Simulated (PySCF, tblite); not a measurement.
Isomers of C7H12NPSi. Computed values, GFN2-xTB/tblite, gas phase, harmonic and unscaled. Against measured fundamentals such values can be off by several per cent, at times by over 20. Modes of hydrogen on phosphorus and silicon can be 10 to 20 % off. One conformer each.

Electronic energies: PBE0/pcSseg-1 single points on the GFN2-xTB geometries (PySCF, gas phase).

```
             SMILES  electronic energy, lowest = 0 (kcal/mol)
C[Si](C)(C)c1cncpc1                                       0.7
C[Si](C)(C)c1ccpcn1                                       1.2
C[SiH2]P(C)c1cccnc1                                       6.0
CN([SiH2]P)c1ccccc1                                       6.9
C[Si](C)(C)c1ncccp1                                       0.9
C[Si](C)(C)c1cpccn1                                       0.0
```

Question: How do GFN2-xTB zero-point energies change the relative energies?

Answer: 
```tsv
SMILES	ZPE (kcal/mol)	of it from modes above 1550 cm⁻¹	electronic (kcal/mol)	with ZPE, lowest = 0 (kcal/mol)	lowest mode (cm⁻¹)	rings
C[Si](C)(C)c1cpccn1	107.0	52.2	0.0	0.0	6	1
C[Si](C)(C)c1cncpc1	107.3	52.1	0.7	1.0	18	1
C[Si](C)(C)c1ncccp1	106.9	52.2	0.9	0.9	7	1
C[Si](C)(C)c1ccpcn1	107.1	52.1	1.2	1.3	9	1
C[SiH2]P(C)c1cccnc1	104.8	54.2	6.0	3.8	23	1
CN([SiH2]P)c1ccccc1	104.0	52.3	6.9	3.9	37	1
```

The zero-point energies span 3.3 kcal/mol, from `CN([SiH2]P)c1ccccc1` to `C[Si](C)(C)c1cncpc1`. The lowest isomer stays, but the order above it changes.

Question: And how do the electronic energies of GFN2-xTB itself compare?

Answer: `C[Si](C)(C)c1cpccn1` 47.8; `C[Si](C)(C)c1cncpc1` 47.2; `C[Si](C)(C)c1ncccp1` 49.1; `C[Si](C)(C)c1ccpcn1` 48.4; `C[SiH2]P(C)c1cccnc1` 24.0; `CN([SiH2]P)c1ccccc1` 0.0 kcal/mol, lowest = 0. Against the energies above, taken from the same isomer `C[Si](C)(C)c1cpccn1`, the largest difference is 54.7 kcal/mol.

Wall-clock times with 22 atoms in the input, where recorded: PBE0/pcSseg-1 NMR shielding in PySCF (6 runs), 34 s to 2 min each. They ran on one thread of various AMD EPYC, Arm Neoverse and Intel Xeon processors (where recorded). The times give a sense of scale. Some hosts were shared, so the times are rough.
